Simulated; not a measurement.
Species: Ac-. Configuration: [Rn] 6d2 7s2. Calculated with a radial shooting solver on a logarithmic mesh with Libxc functionals: scalar-relativistic Kohn-Sham, PBE, spin-unpolarised, spherical densities, finite nucleus; Fermi nuclear charge, rms radius 5.6697 fm; hard spherical wall at 2 bohr.

Normalised radial functions P(r) = r R(r), r in bohr:

| r | 6s | 7p | 7d |
|---|---|---|---|
| 0.001809 | 0.1125 | 0.0108 | 0.0001 |
| 0.002337 | 0.1286 | 0.0163 | 0.0002 |
| 0.003043 | 0.1444 | 0.0248 | 0.0005 |
| 0.003931 | 0.1571 | 0.0369 | 0.0009 |
| 0.005119 | 0.1642 | 0.0552 | 0.0019 |
| 0.006612 | 0.1611 | 0.0805 | 0.0037 |
| 0.00861 | 0.1422 | 0.1166 | 0.0073 |
| 0.01112 | 0.1032 | 0.1627 | 0.0140 |
| 0.01448 | 0.0378 | 0.2210 | 0.0269 |
| 0.01871 | -0.0481 | 0.2823 | 0.0494 |
| 0.02416 | -0.1441 | 0.3344 | 0.0878 |
| 0.03147 | -0.2255 | 0.3525 | 0.1518 |
| 0.04065 | -0.2458 | 0.3005 | 0.2431 |
| 0.05293 | -0.1638 | 0.1436 | 0.3628 |
| 0.06837 | 0.0216 | -0.1037 | 0.4767 |
| 0.08902 | 0.2484 | -0.3734 | 0.5279 |
| 0.115 | 0.3507 | -0.4852 | 0.4251 |
| 0.1497 | 0.1870 | -0.2771 | 0.0999 |
| 0.1934 | -0.1902 | 0.2095 | -0.3579 |
| 0.2499 | -0.4791 | 0.6321 | -0.6954 |
| 0.3253 | -0.3222 | 0.5077 | -0.5628 |
| 0.4203 | 0.2423 | -0.2240 | 0.1152 |
| 0.5472 | 0.7073 | -0.8895 | 0.8674 |
| 0.7069 | 0.5116 | -0.5190 | 0.7579 |
| 0.9205 | -0.3085 | 0.7412 | -0.4730 |
| 1.189 | -1.0643 | 0.8908 | -1.0275 |
| 1.548 | -1.0683 | -0.9002 | 0.7506 |
| 2 | 0.0000 | 0.0000 | 0.0000 |

6s: eigenvalue 69.001 eV, 5 radial nodes at r = 0.0163, 0.0667, 0.171, 0.380, 0.843 bohr, <r> = 1.25 bohr, 90 % of the charge inside 1.65 bohr. 7p (empty): eigenvalue 339.69 eV, 5 radial nodes at r = 0.0619, 0.175, 0.393, 0.792, 1.37 bohr, <r> = 1.19 bohr, 90 % of the charge inside 1.77 bohr. 7d (empty): eigenvalue 409.25 eV, 4 radial nodes at r = 0.159, 0.406, 0.843, 1.41 bohr, <r> = 1.16 bohr, 90 % of the charge inside 1.77 bohr.

Cost: the run behind this needed 0.15 s of wall time on one thread (processor not recorded).
